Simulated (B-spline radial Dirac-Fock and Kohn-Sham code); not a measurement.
Form factor and incoherent scattering function of Md⁹⁺

System: mendelevium as Md⁹⁺ in the configuration [Rn] 5f6.

The run's input, task.json:

```json
{"items": [{
  "Z": 101,
  "q": 9,
  "cfg": [[1, 0, 2], [2, 0, 2], [2, 1, 6], [3, 0, 2], [3, 1, 6], [3, 2, 10], [4, 0, 2], [4, 1, 6], [4, 2, 10], [4, 3, 14], [5, 0, 2], [5, 1, 6], [5, 2, 10], [5, 3, 6], [6, 0, 2], [6, 1, 6]],
  "A": 258,
  "rrms": 5.8921,
  "do": ["scatter"],
  "s": [0.0, 0.05, 0.06, 0.07, 0.09, 0.12, 0.15, 0.18, 0.23, 0.29, 0.36, 0.46, 0.58, 0.73, 0.91, 1.15, 1.44, 1.82, 2.28, 2.87, 3.62, 4.55, 5.72],
  "pz": [0, 0.1, 0.2, 0.3, 0.4, 0.5, 0.6, 0.8, 1.0, 1.2, 1.4, 1.6, 1.8, 2.0, 2.5, 3.0, 4.0, 5.0, 7.0, 10.0, 15.0, 20.0, 30.0, 40.0, 60.0, 100.0],
  "hv_scatter": [2000, 5000, 8047.8, 17479.3, 30000, 50000, 100000, 500000]
}]}
```

Command: `python xray_run.py task.json out`

Level of theory: Dirac-Fock orbitals of the configuration average with a finite nucleus; a radial atomic solver. f₀ is the Fourier transform of the spherical electron density, S the Waller-Hartree incoherent function, and s = sin θ/λ. The electron scattering factor follows from the Mott-Bethe formula f_e = 0.023934 Å⁻¹·(Z − f₀)/s².

```
s (Å⁻¹)      f₀       S  f_e (Å)
      0  92.000   0.000        –
   0.05  91.409   0.562   91.821
   0.06  91.152   0.801   65.473
   0.07  90.851   1.079   49.573
   0.09  90.121   1.737   32.145
   0.12  88.730   2.938   20.393
   0.15  87.027   4.322   14.864
   0.18  85.066   5.814   11.771
   0.23  81.383   8.386    8.875
   0.29  76.605  11.441    6.943
   0.36  71.016  14.869    5.537
   0.46  63.714  19.447    4.217
   0.58  56.447  24.272    3.170
   0.73  49.309  29.492    2.322
   0.91  42.617  35.155    1.687
   1.15  35.748  41.765    1.181
   1.44  29.450  48.231    0.826
   1.82  23.133  54.392    0.563
   2.28  17.832  60.149    0.383
   2.87  14.138  66.321    0.252
   3.62  11.562  72.302    0.163
   4.55   8.862  77.104    0.107
   5.72   6.386  80.950    0.069
```

f₀ starts at the number of electrons, 92, and has fallen to half at s ≈ 0.82 Å⁻¹. The sum of ⟨r²⟩ over the electrons is 32.36 bohr². For an ion f_e diverges as s goes to zero, because of the net charge.

Values without a named source are computed, but for edge energies of neutral atoms, which are taken from tables.
